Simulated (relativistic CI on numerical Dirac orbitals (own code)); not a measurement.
**Sensitivity of the levels of Bh⁴⁵⁺ to α and to the nuclear radius**

Computed by Dirac-Coulomb-Breit CI, separate exchange-only KLI orbitals for each configuration, derivatives by finite differences, unscaled Slater integrals, QED left out (own radial code, finite nucleus).

CI space (outside the closed core [Kr] 4d10): 4f14.5s2, 4f14.5s.5p, 4f14.5p2, 4f14.5s.5d, 4f14.5s.5f, 4f14.5d2, 4f12.5s2.5p2, 4f14.5p.5d. Levels of other configurations are missing.

With x = (α/α₀)² − 1 an excitation energy changes as ω = ω₀ + qx; K = 2q/ω₀ is the relative enhancement. Terms are leading LS components, so labels can repeat. The field-shift factor is F = δν/δ⟨r²⟩ for the transition from the lowest level.

Lowest level 4f14.5s2 1S_0.

```csv
Level,ω₀ (cm⁻¹),q (cm⁻¹),F (GHz/fm²)
4f14.5s.5p 3P°_0,746414,216500,-16000
4f14.5s.5p 3P°_1,805058,236700,-16100
4f14.5p2 3P_0,1682109,478800,-32200
4f14.5s.5p 3P°_2,2389289,2.914e+06,-19800
4f14.5s.5p 1P°_1,2497089,2.883e+06,-19600
4f14.5p2 3P_1,3268570,3.14e+06,-35900
4f14.5p2 1D_2,3280485,3.135e+06,-35400
4f14.5s.5d 3D_1,3680591,2.988e+06,-19600
4f14.5s.5d 3D_2,3711021,2.991e+06,-19800
4f14.5s.5d 3D_3,3968265,3.3e+06,-19600
4f14.5s.5d 1D_2,4021340,3.29e+06,-19900
4f14.5p.5d 3F°_2,4470835,3.236e+06,-35800
4f14.5p.5d 3D°_1,4583911,3.213e+06,-35800
4f14.5p.5d 3P°_2,4819266,3.534e+06,-35800
4f14.5p.5d 3F°_3,4822762,3.534e+06,-35600
4f14.5p2 3P_2,4920762,5.786e+06,-39400
4f14.5p2 1S_0,4977433,5.8e+06,-39500
4f14.5s.5f 3F°_2,5498235,3.304e+06,-19500
4f14.5s.5f 3F°_3,5501734,3.332e+06,-19700
4f14.5s.5f 3F°_4,5572208,3.388e+06,-19500
4f14.5s.5f 1F°_3,5602107,3.406e+06,-19800
4f14.5p.5d 3D°_2,6151218,5.891e+06,-39400
4f14.5p.5d 3P°_0,6170497,5.892e+06,-39500
```

At this charge energies of transitions that change n are usually good to better than 1 %, and those within a shell (Δn = 0) to a few per cent.

(1) Which transition from the lowest level has the largest |K|?

## Answers

(1) 4f14.5s.5p 3P°_2 at 2389289 cm⁻¹, K = 2.44.
